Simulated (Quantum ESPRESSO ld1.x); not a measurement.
The run below uses ld1.x (Quantum ESPRESSO 7.5).

```
 &input
    zed=95.0,
    iswitch=1,
    rel=2,
    dft='PZ',
    config='[Rn] 5f4 7s0 6d0',
    rel_dist='energy',
    verbosity='high',
    lsmall=.true.,
    prefix='ld1',
    max_out_wfc=37,
    file_charge='ld1.rho',
 /
```

Command: `OMP_NUM_THREADS=1 ld1.x < ld1.in > ld1.out`

Output (excerpt):

```
     Program LD1 v.7.5 starts

     --------------------------- All-electron run ----------------------------

     dirac relativistic calculation

     atomic number is 95.00
     dft =PZ   lsd =0 sic =0 latt =0  beta=0.20 tr2=1.0E-14
     Exchange-correlation= PZ
                           (   1   1   0   0   0   0   0)
     mesh =2145 r(mesh) =  99.29777 a.u. xmin = -8.00 dx = 0.00800
     1 Ry =  13.60569312 eV, c = 137.03599908

     n l j   nl                  e(Ry)          e(Ha)          e(eV)
     Spin orbit split results
     1 0 0.5 1S 1( 2.00)   -9209.915364332   -4604.957682166-125307.2821358
     2 0 0.5 2S 1( 2.00)   -1744.964666873    -872.482333437 -23741.4537679
     2 1 0.5 2P 1( 2.00)   -1684.317013082    -842.158506541 -22916.3004018
     2 1 1.5 2P 1( 4.00)   -1354.000884778    -677.000442389 -18422.1205266
     3 0 0.5 3S 1( 2.00)    -448.401137027    -224.200568513  -6100.8082664
     3 1 0.5 3P 1( 2.00)    -420.879826873    -210.439913437  -5726.3617661
     3 1 1.5 3P 1( 4.00)    -344.128498540    -172.064249270  -4682.1067460
     4 0 0.5 4S 1( 2.00)    -119.701895011     -59.850947506  -1628.6272498
     4 1 0.5 4P 1( 2.00)    -107.208511269     -53.604255635  -1458.6461045
     4 1 1.5 4P 1( 4.00)     -86.847289924     -43.423644962  -1181.6175753
     3 2 1.5 3D 1( 4.00)    -301.163878832    -150.581939416  -4097.5433151
     3 2 2.5 3D 1( 6.00)    -285.883693080    -142.941846540  -3889.6457969
     5 0 0.5 5S 1( 2.00)     -30.480675855     -15.240337927   -414.7107219
     5 1 0.5 5P 1( 2.00)     -25.498263230     -12.749131615   -346.9215447
     5 1 1.5 5P 1( 4.00)     -20.431104495     -10.215552248   -277.9793379
     4 2 1.5 4D 1( 4.00)     -67.145315405     -33.572657703   -913.5585561
     4 2 2.5 4D 1( 6.00)     -63.443746746     -31.721873373   -863.1961488
     6 0 0.5 6S 1( 2.00)      -7.902988487      -3.951494243   -107.5256361
     5 2 1.5 5D 1( 4.00)     -13.144045879      -6.572022939   -178.8338546
     5 2 2.5 5D 1( 6.00)     -12.380872920      -6.190436460   -168.4503575
     4 3 2.5 4F 1( 6.00)     -37.490289615     -18.745144807   -510.0813756
     4 3 3.5 4F 1( 8.00)     -36.498379793     -18.249189896   -496.5857549
     6 1 0.5 6P 1( 2.00)      -6.343186869      -3.171593434    -86.3034540
     6 1 1.5 6P 1( 4.00)      -5.370402582      -2.685201291    -73.0680495
     5 3 2.5 5F 1( 4.00)      -4.522080941      -2.261040471    -61.5260456
     5 3 3.5 5F 1( 0.00)      -4.412952527      -2.206476264    -60.0412779
     7 0 0.5 7S 1( 0.00)      -3.064110850      -1.532055425    -41.6893519
     6 2 1.5 6D 1( 0.00)      -3.441515751      -1.720757875    -46.8242072
     6 2 2.5 6D 1( 0.00)      -3.332832843      -1.666416422    -45.3455009
     Averaged results
     1 0     1S 1( 2.00)   -9209.915364332   -4604.957682166-125307.2821358
     2 0     2S 1( 2.00)   -1744.964666873    -872.482333437 -23741.4537679
     2 1     2P 1( 6.00)   -1464.106260879    -732.053130440 -19920.1804850
     3 0     3S 1( 2.00)    -448.401137027    -224.200568513  -6100.8082664
     3 1     3P 1( 6.00)    -369.712274651    -184.856137326  -5030.1917527
     4 0     4S 1( 2.00)    -119.701895011     -59.850947506  -1628.6272498
     4 1     4P 1( 6.00)     -93.634363705     -46.817181853  -1273.9604183
     3 2     3D 1(10.00)    -291.995767381    -145.997883690  -3972.8048042
     5 0     5S 1( 2.00)     -30.480675855     -15.240337927   -414.7107219
     5 1     5P 1( 6.00)     -22.120157407     -11.060078703   -300.9600735
     4 2     4D 1(10.00)     -64.924374210     -32.462187105   -883.3411117
     6 0     6S 1( 2.00)      -7.902988487      -3.951494243   -107.5256361
     5 2     5D 1(10.00)     -12.686142104      -6.343071052   -172.6037564
     4 3     4F 1(14.00)     -36.923484002     -18.461742001   -502.3695924
     6 1     6P 1( 6.00)      -5.694664011      -2.847332005    -77.4798510
     5 3     5F 1( 4.00)      -4.459721847      -2.229860924    -60.6776069
     7 0     7S 1( 0.00)      -3.064110850      -1.532055425    -41.6893519
     6 2     6D 1( 0.00)      -3.376306006      -1.688153003    -45.9369834

     final scf error:  6.2E-15 reached in  32 iterations

     Etot =  -61002.240386 Ry,  -30501.120193 Ha, -829977.762502 eV

     Ekin =   76287.041048 Ry,   38143.520524 Ha, 1037938.069760 eV
     Encl = -158546.490587 Ry,  -79273.245293 Ha,-2157134.896648 eV
     Eh   =   22239.246857 Ry,   11119.623429 Ha,  302580.368025 eV
     Exc  =    -982.037704 Ry,    -491.018852 Ha,  -13361.303640 eV

     normalization and overlap integrals

     s(1S/1S) =  1.000000  <r> =   0.0130  <r2> =    0.0002  r(max) =   0.0076
     LC norm =  0.86234017 + SC norm =  0.13765983 =  1.00000000
     s(2S/2S) =  1.000000  <r> =   0.0537  <r2> =    0.0035  r(max) =   0.0459
     LC norm =  0.96736098 + SC norm =  0.03263902 =  1.00000000
     s(2P/2P) =  1.000000  <r> =   0.0433  <r2> =    0.0024  r(max) =   0.0333
     LC norm =  0.96723614 + SC norm =  0.03276386 =  1.00000000
     s(2P/2P) =  1.000000  <r> =   0.0540  <r2> =    0.0036  r(max) =   0.0420
     LC norm =  0.97268977 + SC norm =  0.02731023 =  1.00000000
     s(3S/3S) =  1.000000  <r> =   0.1402  <r2> =    0.0227  r(max) =   0.1308
     LC norm =  0.98875095 + SC norm =  0.01124905 =  1.00000000
     s(3P/3P) =  1.000000  <r> =   0.1314  <r2> =    0.0203  r(max) =   0.1208
     LC norm =  0.98879539 + SC norm =  0.01120461 =  1.00000000
     s(3P/3P) =  1.000000  <r> =   0.1506  <r2> =    0.0264  r(max) =   0.1395
     LC norm =  0.99040671 + SC norm =  0.00959329 =  1.00000000
     s(4S/4S) =  1.000000  <r> =   0.3038  <r2> =    0.1043  r(max) =   0.2912
     LC norm =  0.99586225 + SC norm =  0.00413775 =  1.00000000
     s(4P/4P) =  1.000000  <r> =   0.3015  <r2> =    0.1037  r(max) =   0.2865
     LC norm =  0.99596509 + SC norm =  0.00403491 =  1.00000000
     s(4P/4P) =  1.000000  <r> =   0.3390  <r2> =    0.1306  r(max) =   0.3205
     LC norm =  0.99659133 + SC norm =  0.00340867 =  1.00000000
     s(3D/3D) =  1.000000  <r> =   0.1296  <r2> =    0.0197  r(max) =   0.1071
     LC norm =  0.99050718 + SC norm =  0.00949282 =  1.00000000
     s(3D/3D) =  1.000000  <r> =   0.1351  <r2> =    0.0213  r(max) =   0.1115
     LC norm =  0.99090061 + SC norm =  0.00909939 =  1.00000000
     s(5S/5S) =  1.000000  <r> =   0.6252  <r2> =    0.4372  r(max) =   0.5982
     LC norm =  0.99861606 + SC norm =  0.00138394 =  1.00000000
     s(5P/5P) =  1.000000  <r> =   0.6476  <r2> =    0.4710  r(max) =   0.6127
     LC norm =  0.99871461 + SC norm =  0.00128539 =  1.00000000
     s(5P/5P) =  1.000000  <r> =   0.7265  <r2> =    0.5924  r(max) =   0.6853
     LC norm =  0.99893588 + SC norm =  0.00106412 =  1.00000000
     s(4D/4D) =  1.000000  <r> =   0.3343  <r2> =    0.1288  r(max) =   0.3079
     LC norm =  0.99679978 + SC norm =  0.00320022 =  1.00000000
     s(4D/4D) =  1.000000  <r> =   0.3453  <r2> =    0.1372  r(max) =   0.3179
     LC norm =  0.99694782 + SC norm =  0.00305218 =  1.00000000
     s(6S/6S) =  1.000000  <r> =   1.3310  <r2> =    1.9713  r(max) =   1.2388
     LC norm =  0.99963219 + SC norm =  0.00036781 =  1.00000000
     s(5D/5D) =  1.000000  <r> =   0.8020  <r2> =    0.7296  r(max) =   0.7306
     LC norm =  0.99913332 + SC norm =  0.00086668 =  1.00000000
     s(5D/5D) =  1.000000  <r> =   0.8288  <r2> =    0.7790  r(max) =   0.7544
     LC norm =  0.99918142 + SC norm =  0.00081858 =  1.00000000
     s(4F/4F) =  1.000000  <r> =   0.3313  <r2> =    0.1281  r(max) =   0.2688
     LC norm =  0.99728694 + SC norm =  0.00271306 =  1.00000000
     s(4F/4F) =  1.000000  <r> =   0.3366  <r2> =    0.1322  r(max) =   0.2731
     LC norm =  0.99734740 + SC norm =  0.00265260 =  1.00000000
     s(6P/6P) =  1.000000  <r> =   1.4532  <r2> =    2.3563  r(max) =   1.3313
     LC norm =  0.99969147 + SC norm =  0.00030853 =  1.00000000
     s(6P/6P) =  1.000000  <r> =   1.6407  <r2> =    2.9982  r(max) =   1.5130
     LC norm =  0.99975434 + SC norm =  0.00024566 =  1.00000000
     s(5F/5F) =  1.000000  <r> =   1.1320  <r2> =    1.5084  r(max) =   0.9214
     LC norm =  0.99954996 + SC norm =  0.00045004 =  1.00000000
     s(5F/5F) =  1.000000  <r> =   1.1538  <r2> =    1.5672  r(max) =   0.9362
     LC norm =  0.99956552 + SC norm =  0.00043448 =  1.00000000
     s(7S/7S) =  1.000000  <r> =   2.7088  <r2> =    8.1153  r(max) =   2.6068
     LC norm =  0.99989253 + SC norm =  0.00010747 =  1.00000000
     s(6D/6D) =  1.000000  <r> =   2.0506  <r2> =    4.7026  r(max) =   1.8480
     LC norm =  0.99984245 + SC norm =  0.00015755 =  1.00000000
     s(6D/6D) =  1.000000  <r> =   2.1117  <r2> =    4.9836  r(max) =   1.9081
     LC norm =  0.99985045 + SC norm =  0.00014955 =  1.00000000

     LC charge = 89.18808351 + SC charge =  0.81191649 = 90.00000000

     ------------------------ End of All-electron run ------------------------
```

Run on one thread of a shared host, so times are rough (Intel(R) Xeon(R) Processor @ 2.60GHz): 0.84 s of CPU time, 0.89 s wall, 32 iterations on 2145 mesh points.
